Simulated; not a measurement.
Consider the ligand exchange at a B–C bond: `CSC(=N)BO` + HCl → `OBCl` + `CSC=N`.

Isolated molecules relaxed with PBE0-D4/def2-TZVP; ΔE leaves out vibrations. CBS: MP2 limit from def2 TZ/QZ plus the TZ coupled-cluster correction, frozen cores. This one scheme is used for every species. Functionals use def2-TZVPP. Each species was taken in one conformer, which may not be the lowest.

```csv
level,ΔE (kJ/mol)
PBE0-D4,-85.4
B2PLYP,-89.5
revPBE,-89.8
BHLYP,-95.2
```

(1) What does CCSD(T)/CBS give? (An estimate is asked.)

(2) What do rigid-rotor, harmonic-oscillator terms from PBE0-D4/def2-TZVP frequencies (298.15 K, 1 bar) make of the CCSD(T)/CBS value? (Best estimate.)

Largest T1 diagnostic among the species: 0.015.

Results:

(1) The calculation gave: -83.0 kJ/mol. The listed levels differ from it by -2.4, -6.5, -6.8, -12.2 kJ/mol.

(2) The calculation gave: ΔZPE = +8.3 kJ/mol, ΔH = -77.6 kJ/mol, ΔS = 23 J/(mol·K), ΔG = -84.5 kJ/mol.

In def2-TZVPP, CCSD(T) changes the Hartree–Fock value by +23.1 kJ/mol (the triples alone add +3.3 kJ/mol) and MP2 changes it by +18.6 kJ/mol. From BLYP to BHLYP (50 % exact exchange), in def2-TZVPP and without D4, ΔE moves by −5.5 kJ/mol. At CCSD(T), def2-SVP lies −4.5 kJ/mol from the extrapolated value and def2-TZVPP +0.6 kJ/mol.

CCSD(T)/CBS has its own doubt, a few kJ/mol and more with outer-core shells, so smaller differences from it don't rank the levels.

Wall-clock times of runs on species here (2 to 12 atoms): CCSD(T)/def2-SVP single point (4 runs), 0.1 to 6 s each; PBE0-D4/def2-TZVP vibrational analysis (4 runs), 1.5 s to 3.8 min each. They ran on 2 to 4 threads of Arm Neoverse V2 or Intel Xeon Platinum 8375C (where recorded). Some hosts were shared with other jobs. The program was a development build.
